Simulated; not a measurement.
Reactions of B₂ClH₃Se, SMILES `ClBB[SeH]`.

Gas-phase electronic energies from the program, PBE0-D4/def2-TZVP geometries. CCSD(T)/CBS is the MP2 limit (def2-TZVPP, def2-QZVPP) plus CCSD(T) − MP2 in def2-TZVPP, frozen cores. This one scheme is used for every species. For Se outer-core shells are correlated without core-valence functions, which leaves a few kJ/mol of doubt a bond. Scalar relativity is left out up to krypton. One conformer a species, not always the lowest. Close contacts that the SMILES don't draw, and that count in the energies: O···B 1.66 Å in `BC(O)O`; O···B 1.70 Å in `BC(O)OBCl`; B···O 1.69 Å in `OCBBCl`.

```
                                                          reaction  HF/CBS(def2) (kJ/mol)  MP2/CBS(def2) (kJ/mol)
         `ClBB[SeH]` + `N[SiH](F)Cl` → `ClB[SeH]` + `N[SiH](F)BCl`                     52                      43
                   `ClBB[SeH]` + `BC(O)O` → `BC(O)OBCl` + `B[SeH]`                   -155                    -141
                         `ClBB[SeH]` + `OCO` → `OCOB[SeH]` + `BCl`                   -129                    -121
                   `ClBB[SeH]` + `C=NC#N` → `C=NB[SeH]` + `N#CBCl`                   -174                    -184
`ClBB[SeH]` + `[OH][Al]([F])[SH]` → `[OH][Al]([F])[SeH]` + `SBBCl`                    -14                      -9
                             `ClBB[SeH]` + CH₃OH → `OCBBCl` + H₂Se                    119                      97
         `ClBB[SeH]` + `C=CCN[SiH3]` → `C=CB[SeH]` + `[SiH3]NCBCl`                    -57                     -62
                     `ClBB[SeH]` + `B1CO1` → `[SeH]C1BO1` + `BBCl`                    126                     135
           `ClBB[SeH]` + `N[SiH](N)F` → `N[SiH](F)BCl` + `NB[SeH]`                    -18                     -22
```

(1) Give the CCSD(T)/CBS values in the same order. (Estimate.)

Largest T1 diagnostic: 0.016, for `C=NC#N`.

## Answers

(1) The program gave: 42, -138, -117, -175, -9, 96, -56, 135, -22 kJ/mol.

Wall-clock times of runs on species here (3 to 14 atoms): PBE0-D4/def2-TZVPP single point (27 runs), 0.55 to 6.5 s each; MP2/def2-QZVPP single point (22 runs), 5 to 49 s each; PBE0-D4/def2-TZVP relaxation (27 runs), 3.1 to 86 s each; PBE0-D4/def2-TZVP vibrational analysis (22 runs), 3.1 s to 4.2 min each. They ran on 2 to 4 threads of various AMD EPYC, Arm Neoverse and Intel Xeon processors (where recorded). Some hosts were shared, so the times are rough. The program was a development build.
